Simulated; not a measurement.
The numbers below are computed, except where a source is named.
Species: Hg3+. Configuration: [Xe] 4f14 5d9. Code: a radial shooting solver on a logarithmic mesh with Libxc functionals. Model: scalar-relativistic Kohn-Sham, HCTH/407, spin-polarised, spherical densities, finite nucleus; open shells are filled with parallel spins first (spin-orbit coupling, left out, can overturn this in heavy ions); Fermi nuclear charge, rms radius 5.4648 fm.

Local quantities along the radius. ELF = 1/(1 + alpha^2) is the electron localisation function; alpha = (tau - tau_W)/tau_unif compares the Pauli kinetic energy density with that of the uniform gas (summed over spins); s = |grad rho|/(2 (3 pi^2)^(1/3) rho^(4/3)) is the reduced gradient. tau is taken from the large components.

r (bohr)	ELF	alpha	s
0.0008316	1.000	0.02184	0.9940
0.001109	0.999	0.02337	0.8571
0.001468	0.999	0.02569	0.7576
0.001942	0.999	0.02927	0.6858
0.00259	0.999	0.03508	0.6365
0.003427	0.998	0.04430	0.6099
0.004534	0.996	0.06005	0.6029
0.005999	0.992	0.08891	0.6155
0.008001	0.978	0.1489	0.6486
0.01059	0.929	0.2770	0.6956
0.01401	0.758	0.5646	0.7310
0.01868	0.451	1.103	0.6733
0.02472	0.334	1.411	0.4621
0.03271	0.494	1.012	0.2915
0.04362	0.713	0.6342	0.3160
0.05772	0.705	0.6464	0.4317
0.07637	0.444	1.119	0.4641
0.101	0.382	1.273	0.2598
0.1348	0.662	0.7149	0.2472
0.1783	0.657	0.7222	0.4395
0.2359	0.299	1.531	0.4125
0.3147	0.520	0.9599	0.1552
0.4164	0.717	0.6280	0.3352
0.5509	0.500	0.9994	0.5643
0.7348	0.327	1.436	0.4593
0.9722	0.621	0.7809	0.4055
1.286	0.643	0.7456	0.6343
1.702	0.405	1.211	1.036
2.27	0.130	2.588	1.900
3.004	0.019	7.171	4.063
3.974	0.001	34.02	12.27

On this mesh the ELF has minima near r = 0.025, 0.088, 0.24, 0.73 bohr, which separate the shells, and maxima near 0.050 (0.74), 0.15 (0.72), 0.42 (0.72), 1.1 (0.68).

Cost: the run behind this took 0.4 s (wall time) on one thread (processor not recorded).
